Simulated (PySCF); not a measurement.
Mo(CO)6, C6MoO6 (singlet state).
Cartesian coordinates in Å at the PBE0-D3(BJ)/def2-SVP level; atoms count from 1:
```
atom  x, y, z in Å
Mo1    0.0008    0.0000    0.0005
C2    -0.0108   -0.0014    2.0533
O3    -0.0195   -0.0005    3.1946
C4     0.0076    0.0066   -2.0522
O5     0.0095    0.0125   -3.1935
C6     2.0537    0.0070    0.0067
O7     3.1950    0.0087    0.0075
C8    -2.0518   -0.0121   -0.0117
O9    -3.1930   -0.0207   -0.0204
C10   -0.0078    2.0528    0.0057
O11   -0.0124    3.1940    0.0096
C12    0.0112   -2.0528   -0.0005
O13    0.0176   -3.1940    0.0005
```

Computed with PBE0-D3(BJ)/def2-SVP geometry optimisation, gas phase, def2 core potentials past Kr (PySCF 2.14.0).

(1) Which atoms are bound to Mo1, and at what distances?

(2) List the angles at Mo1.

(3) What is the shape at Mo1?

(4) What are the other bond lengths?

(5) Give some angles away from the centre.

(6) What are the rotational constants (commonest isotopes, rigid rotor)?

Results:

(1) 6 atoms: C8 2.053 Å, C4 2.053 Å, C12 2.053 Å, C10 2.053 Å, C2 2.053 Å, C6 2.053 Å. The nearest atom not counted as bound is O9, at 3.19 Å (others tie with it).

(2) 
```
      angle  degrees  distance of the outer atoms (Å)
C10–Mo1–C12    179.9                             4.11
  C2–Mo1–C4    179.8                             4.11
  C6–Mo1–C8    179.8                             4.11
  C2–Mo1–C6     90.2                             2.91
 C4–Mo1–C12     90.2                             2.91
 C8–Mo1–C10     90.1                             2.91
 C6–Mo1–C10     90.0                             2.90
  C2–Mo1–C8     90.0                             2.90
 C2–Mo1–C12     90.0                             2.90
  C4–Mo1–C6     90.0                             2.90
 C4–Mo1–C10     90.0                             2.90
 C8–Mo1–C12     90.0                             2.90
 C6–Mo1–C12     89.9                             2.90
 C2–Mo1–C10     89.9                             2.90
  C4–Mo1–C8     89.9                             2.90
```

(3) Octahedral: the three widest angles are 179.9°, 179.8° and 179.8°, the others run from 89.9° to 90.2°.

(4) C2–O3 and 5 like bonds 1.141 Å.

(5) Mo1–C2–O3 179.9°.

(6) A = 591.2, B = 591.1, C = 590.9 MHz: a spherical top.

Point group: Oh (every atom within 0.08 Å of its image). Charge 0, singlet. Stationary, but not proved a minimum.

Cost: the PBE0-D3(BJ)/def2-SVP geometry optimisation behind this (13 atoms in its input) took 3.1 min (wall time) on one thread of Arm Neoverse V1, with a peak memory of 1.1 GiB. The host was shared, so the time is rough.
